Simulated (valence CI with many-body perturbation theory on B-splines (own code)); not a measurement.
Values are calculated unless marked as measured or tabulated.
**Og CVI: what the settings do**

Level of theory: relativistic CI+MBPT: three valence electrons over a frozen Dirac-Fock core [Ne], a basis of 6 s, 6 p, 5 d, 3 f, 1 g functions for each j, with the one-electron correlation potential Σ1 (screened to all orders), the two-electron term Σ2, the three-electron term Σ3, Breit, model QED; selected single and double excitations, second order for the rest, scaled by the run's own slope (own B-spline code, finite nucleus).

No measured spectrum was set against this ion. As an estimate, large intervals hold to a few tenths of a per cent, small ones and those within an open d or f shell to about a per cent. The start configuration was taken from a lighter ion of the sequence.

The reference run has the lowest level (3s^2 3p1/2) J=1/2 and an ionisation energy of 22809.2 eV. Its largest variational space holds 2927 state functions.

Levels are named by their leading jj configuration (3d3/2^4 stands for four electrons in 3d with j = 3/2), which in mixed levels can hold well under half, so a name can repeat and another be missing. Letters in brackets count levels of one name in rising energy.

Changed runs:
A. core polarisation of operators on → off
B. orbitals per symmetry with explicit Σ2 and valence Breit (the others get mean screening factors) 5 → 1; Davidson tolerance 2e-05 → 0.001
C. size limit of the variational space 10000 → 3000
D. scale of Σ2 1 → 3 (bad on purpose)

Excitation energies of the reference run in Ry, and shifts in cm⁻¹:

| Level | Reference | A | B | C | D |
| --- | --- | --- | --- | --- | --- |
| (3s 3p1/2^2) J=1/2 | 23.75 | 0 | +536 | 0 | -3800 |
| (3s^2 3p3/2) J=3/2 | 303.42 | 0 | -108 | -0.3 | +7249 |
| (3s 3p1/2 3p3/2) J=3/2 [a] | 322.48 | 0 | -142 | -0.3 | +10801 |
| (3s 3p1/2 3p3/2) J=5/2 | 324.95 | 0 | -1073 | -0.4 | +6291 |
| (3s 3p1/2 3p3/2) J=3/2 [b] | 327.36 | 0 | -481 | -0.3 | +4092 |
| (3s 3p1/2 3p3/2) J=1/2 | 329.00 | 0 | -237 | -0.3 | -2532 |
| (3s^2 3d3/2) J=3/2 | 335.14 | 0 | -205 | -0.3 | -8499 |
| (3s 3p1/2 3d3/2) J=3/2 [a] | 349.80 | 0 | +7.3 | -0.3 | +6765 |
| (3p1/2^2 3p3/2) J=3/2 | 351.88 | 0 | +19 | -0.3 | -1830 |
| (3s 3p1/2 3d3/2) J=5/2 | 352.86 | 0 | -1090 | -0.4 | +2963 |
| (3s 3p1/2 3d3/2) J=1/2 | 357.23 | 0 | -200 | -0.2 | -7760 |
| (3s 3p1/2 3d3/2) J=3/2 [b] | 358.84 | 0 | -110 | -0.3 | -11138 |
| Ionisation energy (eV) | 22809.2 | 0 | -0.056 | -0.0001 | +0.9 |

No effect on these energies: A.

Time and hardware: 5 timed runs behind this took 5.1 to 11 s of wall time each (median 8.3 s), on one thread of Arm Neoverse V2. The hosts were shared with other jobs.
